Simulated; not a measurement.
Question: Coherent X-ray form factor from a spherical all-electron density. All-electron calculation, scalar-relativistic Kohn-Sham, SCAN, spin-polarised, spherical densities, finite nucleus; meta-GGA in the generalised Kohn-Sham scheme; Fermi nuclear charge, rms radius of each element as measured or else 0.836 A^(1/3) + 0.57 fm. Program: a radial shooting solver on a logarithmic mesh with Libxc functionals.

| sin(theta)/lambda (1/angstrom) | f0 (electrons) |
|---|---|
| 0.05 | 77.660 |
| 0.1 | 76.659 |
| 0.15 | 75.052 |
| 0.2 | 72.922 |
| 0.25 | 70.376 |
| 0.3 | 67.528 |
| 0.4 | 61.390 |
| 0.5 | 55.309 |
| 0.6 | 49.800 |
| 0.8 | 41.092 |
| 1 | 34.824 |
| 1.25 | 28.763 |
| 1.5 | 23.849 |
| 2 | 17.289 |

The species is in the configuration that NIST lists as its ground one. Which atom or ion scatters so?

Answer: The protactinium ion Pa13+, [Xe] 4f14 5d10. Extrapolating in s^2 from the first two rows gives f0(0) = 78.0, near the electron count 78; among species with that count, the fall with angle is slower the higher Z, and the table is that of Z = 91; from so few rows the species is fixed only to a neighbour or two.

Cost: the calculation behind this needed 0.23 s on one thread (processor not recorded).
